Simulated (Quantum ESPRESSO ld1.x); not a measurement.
One sound ld1.x (Quantum ESPRESSO 7.5) input for the scandium ion Sc+ gives E = -762.0891 hartree in 34 iterations:

```
 &input
    zed=21.0,
    iswitch=1,
    rel=1,
    lsd=1,
    dft='SLA-VWN',
    config='[Ar] 3d1 4s1',
    verbosity='high',
    prefix='ld1',
    max_out_wfc=37,
    file_charge='ld1.rho',
 /
```

Changed or added lines, one case at a time, and what came of them:

- rel=2: refused. The program stops in ld1_readin with "local spin density and spin-orbit not allowed": spin polarisation goes with rel = 0 or 1 alone.
- atom='Xx' (without zed): crashed. The symbol names no element; the program warns, takes a nuclear charge of zero and dies without a result.
- iswitch=5: refused. The program stops in ld1_readin with "wrong iswitch": iswitch takes 1 to 4.
- dft='HSE' (without lsd): silently wrong. The run ends normally but computes no exact exchange: ld1.x 7.5 accepts the name and uses a semilocal functional in its place (index line 1 4 12 4 0 0 0). The numbers are not those of the hybrid.
- dft='HF': refused. The program stops in ld1_setup with "HF not implemented yet": ld1.x has no Hartree-Fock; KLI and OEP are its exact-exchange options.
- isic=1 latt=1: refused. The program stops in ld1_readin with "isic and latter correction not allowed": the two corrections exclude each other.
- dft='XYZ': refused. The program stops in set_dft_from_name with "XYZ: unrecognized dft": the name is not a functional that the program knows.
